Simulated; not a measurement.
Values are calculated unless marked as measured or tabulated.
Os52+, configuration [Ar] 3d6. Level of theory: Dirac Kohn-Sham, AM05, spin-unpolarised, spherical densities, point nucleus; open shells fill j = l - 1/2 first (a radial shooting solver on a logarithmic mesh with Libxc functionals).

Spin-orbit splittings of the eigenvalues, e(l+1/2) - e(l-1/2), with zeta = 2 splitting/(2l+1) and mean radii in bohr:

shell  occ.  splitting (eV)  zeta (eV)  <r> j=l-1/2  <r> j=l+1/2
2p        6            1543       1029      0.06104      0.06911
3p        6           371.0      247.3       0.1755       0.1886
3d        6           83.57      33.43       0.1630       0.1670

Run time: the run behind this took 0.11 s of wall time on one thread of Arm Neoverse N1. The host was shared with other jobs.
